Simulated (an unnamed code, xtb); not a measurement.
One start relaxed at several levels (xtb for GFN2-xTB, else the unnamed code in def2-TZVP with def2 ECPs; the unnamed code runs restricted): HfFCl3, start shape: square planar, trans Cl/Cl, Cl/F.

```xyz
5

Hf    -0.0046     0.0643    -0.0590
F     -0.1235     1.7216    -1.5803
Cl    -2.5588     0.5277     0.6455
Cl     0.1373    -1.9145     1.7573
Cl     2.5496    -0.3991    -0.7635
```
Charge 0, spin multiplicity 1.

The start has about C2v symmetry, which a relaxation tends to keep; saddle points are then followed down their imaginary modes, and whether a run stops on one can hang on numerical noise. Bonds are judged by distance (1.2 times the sum of covalent radii, 1.32 for bridging hydrogen, 1.5 where pieces are held stiffly; atoms across a flat four-ring of two O, N, S or halogen bridges, and doubly bridged s-block atoms, are not joined).

```csv
level,first stationary point,lowering from it (kcal/mol),final structure,point group,Cl–Hf bonds (Å),F–Hf bonds (Å),lowest mode (cm⁻¹),"rough cost (core-s, shared machine)"
GFN2-xTB,"first-order saddle, 55i cm⁻¹",7.9,"same bonds, four-coordinate with largest angles of 119° and 119°",C3v,2.260,1.849,35,-
PBE,"first-order saddle, 133i cm⁻¹",50.6,"same bonds, tetrahedral",C3v,2.337,1.897,97,100
PBE0,"first-order saddle, 133i cm⁻¹",50.7,"same bonds, tetrahedral",C3v,2.326,1.881,99,300
```

Spin–orbit coupling is left out, which matters for heavy atoms.
